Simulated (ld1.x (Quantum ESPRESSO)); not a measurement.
## Pseudopotential generation for rhenium: TM, PBE, scalar-relativistic.

ld1.x (Quantum ESPRESSO) 7.5 was run on this input:

```
&input
   title='Re', zed=75., rel=1, dft='PBE', iswitch=3,
   config='[Xe] 4f14 5d5 6s1.75 6p0.25',
   nld=3, rlderiv=2.60, eminld=-5.0, emaxld=5.0, deld=0.02
 /
 &inputp
   pseudotype=2, tm=.true., lloc=0,
   nlcc=.false.,
   file_pseudopw='Re.UPF', file_wfcaegen='ae.wfc', file_wfcncgen='nc.wfc', file_beta='beta', file_chi='chi'
 /
3
5P  2  1   6.00   0.00  1.85  1.85  0.0
5D  3  2   5.00   0.00  2.40  2.40  0.0
6S  1  0   1.75   0.00  2.35  2.35  0.0
 &test
   configts(1)='5p6 5d5 6s1.75 6p0.25'
 /
```

Command:

```bash
ld1.x < Re.in > Re.out
```

Output (shortened: banner, matrices, multipoles, cross overlaps and the repeated all-electron block are left out):

```
Program LD1 v.7.5
     --------------------------- All-electron run ----------------------------

     Re
     scalar relativistic calculation

     atomic number is 75.00
     dft =PBE   lsd =0 sic =0 latt =0  beta=0.20 tr2=1.0E-14
     Exchange-correlation= PBE
                           (   1   4   3   4   0   0   0)
     mesh =1275 r(mesh) = 100.23444 a.u. xmin = -7.00 dx = 0.01250
     1 Ry =  13.60569312 eV, c = 137.03599908

     n l     nl                  e(Ry)          e(Ha)          e(eV)
     1 0     1S 1( 2.00)     -5267.5102     -2633.7551    -71668.1270
     2 0     2S 1( 2.00)      -913.3009      -456.6505    -12426.0923
     2 1     2P 1( 6.00)      -796.9311      -398.4655    -10842.7994
     3 0     3S 1( 2.00)      -211.4717      -105.7358     -2877.2190
     3 1     3P 1( 6.00)      -177.1642       -88.5821     -2410.4418
     4 0     4S 1( 2.00)       -44.1580       -22.0790      -600.7996
     4 1     4P 1( 6.00)       -32.9073       -16.4537      -447.7270
     3 2     3D 1(10.00)      -138.3041       -69.1520     -1881.7225
     5 0     5S 1( 2.00)        -6.2989        -3.1495       -85.7010
     5 1     5P 1( 6.00)        -3.4885        -1.7442       -47.4628
     4 2     4D 1(10.00)       -18.7994        -9.3997      -255.7793
     4 3     4F 1(14.00)        -3.1425        -1.5713       -42.7560
     5 2     5D 1( 5.00)        -0.4247        -0.2124        -5.7788
     6 0     6S 1( 1.75)        -0.4595        -0.2297        -6.2516
     6 1     6P 1( 0.25)        -0.1140        -0.0570        -1.5511

     final scf error:  1.8E-15 reached in  25 iterations

     Etot =  -33384.378281 Ry,  -16692.189141 Ha, -454217.605993 eV

     Ekin =   36900.388359 Ry,   18450.194180 Ha,  502055.360136 eV
     Encl =  -82645.817251 Ry,  -41322.908625 Ha,-1124453.627416 eV
     Eh   =   13021.766885 Ry,    6510.883442 Ha,  177170.164152 eV
     Exc  =    -660.716274 Ry,    -330.358137 Ha,   -8989.502865 eV

     normalization and overlap integrals

     s(1S/1S) =  1.000000  <r> =   0.0180  <r2> =    0.0004  r(max) =   0.0112
     s(2S/2S) =  1.000000  <r> =   0.0762  <r2> =    0.0069  r(max) =   0.0644
     s(2P/2P) =  1.000000  <r> =   0.0683  <r2> =    0.0057  r(max) =   0.0527
     s(3S/3S) =  1.000000  <r> =   0.1974  <r2> =    0.0446  r(max) =   0.1818
     s(3P/3P) =  1.000000  <r> =   0.1979  <r2> =    0.0454  r(max) =   0.1795
     s(4S/4S) =  1.000000  <r> =   0.4405  <r2> =    0.2190  r(max) =   0.4148
     s(4P/4P) =  1.000000  <r> =   0.4686  <r2> =    0.2497  r(max) =   0.4306
     s(3D/3D) =  1.000000  <r> =   0.1792  <r2> =    0.0376  r(max) =   0.1470
     s(5S/5S) =  1.000000  <r> =   1.0356  <r2> =    1.2048  r(max) =   0.9347
     s(5P/5P) =  1.000000  <r> =   1.2079  <r2> =    1.6542  r(max) =   1.0592
     s(4D/4D) =  1.000000  <r> =   0.5000  <r2> =    0.2895  r(max) =   0.4415
     s(4F/4F) =  1.000000  <r> =   0.5805  <r2> =    0.4193  r(max) =   0.4148
     s(5D/5D) =  1.000000  <r> =   1.9209  <r2> =    4.4847  r(max) =   1.4120
     s(6S/6S) =  1.000000  <r> =   3.0523  <r2> =   10.6591  r(max) =   2.5409
     s(6P/6P) =  1.000000  <r> =   4.7312  <r2> =   26.5233  r(max) =   3.6057

     ------------------------ End of All-electron run ------------------------

     --------------------- Generating NC pseudopotential ---------------------

      Generating local pot.: lloc=0, matching radius rcloc =   2.3500

      Wfc   5P  rcut= 1.836  Using Troullier-Martins method

      Wfc   5D  rcut= 2.417  Using Troullier-Martins method

     ------------------- End of pseudopotential generation -------------------

     Computing logarithmic derivative in   2.58903
     Message from routine run_pseudo:
     Warning: convergence not achieved
     Computing logarithmic derivative in   2.58903
     Computing the partial wave expansion
       no projector for channel:   0
     R is outside the sphere for l=    1 j= 0.00
     R is outside the sphere for l=    2 j= 0.00

     ---------------------- Testing the pseudopotential ----------------------

     Re
     scalar relativistic calculation

     atomic number is 75.00   valence charge is 13.00
     dft =PBE   lsd =0 sic =0 latt =0  beta=0.20 tr2=1.0E-14
     mesh =1275 r(mesh) = 100.23444 xmin = -7.00 dx = 0.01250

     n l     nl             e AE (Ry)        e PS (Ry)    De AE-PS (Ry)
     2 1     5P   1( 6.00)       -3.48845       -3.48846        0.00000
     3 2     5D   1( 5.00)       -0.42474       -0.42474        0.00000
     1 0     6S   1( 1.75)       -0.45949       -0.45949        0.00000
     3 1     6P   1( 0.25)       -0.11400       -0.08290       -0.03110  !

     eps = 1.2E-12  iter =201

     Etot =  -33384.378281 Ry,  -16692.189141 Ha, -454217.605993 eV
     Etotps =  -108.839382 Ry,     -54.419691 Ha,   -1480.835230 eV

     Ekin =      41.548523 Ry,      20.774262 Ha,     565.296458 eV
     Encl =    -155.435590 Ry,     -77.717795 Ha,   -2114.808932 eV
     Ehrt =      88.770298 Ry,      44.385149 Ha,    1207.781427 eV
     Ecxc =     -12.729749 Ry,      -6.364874 Ha,    -173.197052 eV
     Epseu=     -70.992865 Ry,     -35.496432 Ha,    -965.907132 eV

     ---------------------- End of pseudopotential test ----------------------
```

Generation and configuration tests took about 4.5 s on one core of a shared server CPU.

Transferability test of the new file with ld1.x, input:

```
&input
   title='Re', zed=75., rel=1, dft='PBE', iswitch=2,
   config='[Xe] 4f14 5d5 6s1.75 6p0.25'
 /
 &test
   file_pseudo='Re.UPF', nconf=8,
   configts(1)='5p6 5d5 6s1.75 6p0.25',
   configts(2)='5p6 5d5 6s2 6p0',
   configts(3)='5p6 5d5 6s1 6p0',
   configts(4)='5p6 5d5 6s0 6p0',
   configts(5)='5p6 5d5 6s1 6p1',
   configts(6)='5p6 5d6 6s1 6p0',
   configts(7)='5p6 5d5.5 6s1.5 6p0',
   configts(8)='5p6 5d3 6s0 6p0'
 /
```

```bash
ld1.x < Re.test.in > Re.test.out
```

Pseudopotential blocks of its output, shortened (energy terms left out; the distinct warnings before each block abridged to one line each):

```
     Warning: convergence not achieved
     ---------------------- Testing the pseudopotential ----------------------

     n l     nl             e AE (Ry)        e PS (Ry)    De AE-PS (Ry)
     2 1     5P   1( 6.00)       -3.48845       -3.48846        0.00000
     3 2     5D   1( 5.00)       -0.42474       -0.42474        0.00000
     1 0     6S   1( 1.75)       -0.45949       -0.45949        0.00000
     3 1     6P   1( 0.25)       -0.11400       -0.08290       -0.03110  !

     eps = 3.2E-12  iter =201

     Etot =  -33384.378281 Ry,  -16692.189141 Ha, -454217.605994 eV
     Etotps =  -108.839382 Ry,     -54.419691 Ha,   -1480.835230 eV

     ---------------------- End of pseudopotential test ----------------------

          ---------------------- Testing the pseudopotential ----------------------

     n l     nl             e AE (Ry)        e PS (Ry)    De AE-PS (Ry)
     2 1     5P   1( 6.00)       -3.45518       -3.44616       -0.00903  !
     3 2     5D   1( 5.00)       -0.39444       -0.38508       -0.00936  !
     1 0     6S   1( 2.00)       -0.43681       -0.42899       -0.00782  !
     3 1     6P   1( 0.00)       -0.09693       -0.06139       -0.03554  !

     eps = 6.4E-15  iter = 69

     Etot =  -33384.463864 Ry,  -16692.231932 Ha, -454218.770407 eV
     Etotps =  -108.932230 Ry,     -54.466115 Ha,   -1482.098491 eV
     dEtot_ae =      -0.085583 Ry
     dEtot_ps =      -0.092848 Ry,   Delta E=       0.007265 Ry

     ---------------------- End of pseudopotential test ----------------------

          Warning: convergence not achieved
     ---------------------- Testing the pseudopotential ----------------------

     n l     nl             e AE (Ry)        e PS (Ry)    De AE-PS (Ry)
     2 1     5P   1( 6.00)       -4.02850       -4.01244       -0.01607  !
     3 2     5D   1( 5.00)       -0.95120       -0.93903       -0.01217  !
     1 0     6S   1( 1.00)       -0.93218       -0.92378       -0.00840  !
     3 1     6P   1( 0.00)       -0.51217       -0.44719       -0.06497  !

     eps = 9.9E-10  iter =201

     Etot =  -33383.784153 Ry,  -16691.892077 Ha, -454209.522475 eV
     Etotps =  -108.260441 Ry,     -54.130220 Ha,   -1472.958332 eV
     dEtot_ae =       0.594128 Ry
     dEtot_ps =       0.578941 Ry,   Delta E=       0.015186 Ry

     ---------------------- End of pseudopotential test ----------------------

          ---------------------- Testing the pseudopotential ----------------------

     n l     nl             e AE (Ry)        e PS (Ry)    De AE-PS (Ry)
     2 1     5P   1( 6.00)       -4.67867       -4.65622       -0.02245  !
     3 2     5D   1( 5.00)       -1.57405       -1.55971       -0.01434  !
     1 0     6S   1( 0.00)       -1.47497       -1.46669       -0.00828  !
     3 1     6P   1( 0.00)       -0.98431       -0.88870       -0.09561  !

     eps = 2.2E-15  iter =  9

     Etot =  -33382.584513 Ry,  -16691.292256 Ha, -454193.200530 eV
     Etotps =  -107.068804 Ry,     -53.534402 Ha,   -1456.745292 eV
     dEtot_ae =       1.793769 Ry
     dEtot_ps =       1.770578 Ry,   Delta E=       0.023191 Ry

     ---------------------- End of pseudopotential test ----------------------

          Warning: convergence not achieved
     ---------------------- Testing the pseudopotential ----------------------

     n l     nl             e AE (Ry)        e PS (Ry)    De AE-PS (Ry)
     2 1     5P   1( 6.00)       -3.58067       -3.60541        0.02475  !
     3 2     5D   1( 5.00)       -0.50755       -0.53247        0.02492  !
     1 0     6S   1( 1.00)       -0.51972       -0.53919        0.01947  !
     3 1     6P   1( 1.00)       -0.15586       -0.13107       -0.02479  !

     eps = 1.0E-10  iter =201

     Etot =  -33384.112136 Ry,  -16692.056068 Ha, -454213.984901 eV
     Etotps =  -108.544696 Ry,     -54.272348 Ha,   -1476.825829 eV
     dEtot_ae =       0.266145 Ry
     dEtot_ps =       0.294686 Ry,   Delta E=      -0.028540 Ry

     ---------------------- End of pseudopotential test ----------------------

          Warning: convergence not achieved
     ---------------------- Testing the pseudopotential ----------------------

     n l     nl             e AE (Ry)        e PS (Ry)    De AE-PS (Ry)
     2 1     5P   1( 6.00)       -3.30754       -3.28672       -0.02081  !
     3 2     5D   1( 6.00)       -0.29430       -0.28281       -0.01149  !
     1 0     6S   1( 1.00)       -0.38937       -0.38409       -0.00527  !
     3 1     6P   1( 0.00)       -0.07827       -0.05008       -0.02819  !

     eps = 8.4E-09  iter =201

     Etot =  -33384.394530 Ry,  -16692.197265 Ha, -454217.827071 eV
     Etotps =  -108.858550 Ry,     -54.429275 Ha,   -1481.096031 eV
     dEtot_ae =      -0.016249 Ry
     dEtot_ps =      -0.019168 Ry,   Delta E=       0.002920 Ry

     ---------------------- End of pseudopotential test ----------------------

          Warning: convergence not achieved
     ---------------------- Testing the pseudopotential ----------------------

     n l     nl             e AE (Ry)        e PS (Ry)    De AE-PS (Ry)
     2 1     5P   1( 6.00)       -3.37830       -3.36280       -0.01550  !
     3 2     5D   1( 5.50)       -0.34202       -0.33123       -0.01079  !
     1 0     6S   1( 1.50)       -0.41213       -0.40545       -0.00667  !
     3 1     6P   1( 0.00)       -0.08704       -0.05531       -0.03173  !

     eps = 1.0E-12  iter =201

     Etot =  -33384.435778 Ry,  -16692.217889 Ha, -454218.388284 eV
     Etotps =  -108.902563 Ry,     -54.451282 Ha,   -1481.694853 eV
     dEtot_ae =      -0.057497 Ry
     dEtot_ps =      -0.063181 Ry,   Delta E=       0.005684 Ry

     ---------------------- End of pseudopotential test ----------------------

          ---------------------- Testing the pseudopotential ----------------------

     n l     nl             e AE (Ry)        e PS (Ry)    De AE-PS (Ry)
     2 1     5P   1( 6.00)       -6.66354       -6.67084        0.00730  !
     3 2     5D   1( 3.00)       -3.36947       -3.36212       -0.00735  !
     1 0     6S   1( 0.00)       -2.90976       -2.90213       -0.00763  !
     3 1     6P   1( 0.00)       -2.23755       -2.03052       -0.20703  !

     eps = 1.7E-15  iter = 10

     Etot =  -33377.697909 Ry,  -16688.848954 Ha, -454126.714899 eV
     Etotps =  -102.202541 Ry,     -51.101271 Ha,   -1390.536416 eV
     dEtot_ae =       6.680372 Ry
     dEtot_ps =       6.636840 Ry,   Delta E=       0.043532 Ry

     ---------------------- End of pseudopotential test ----------------------
```
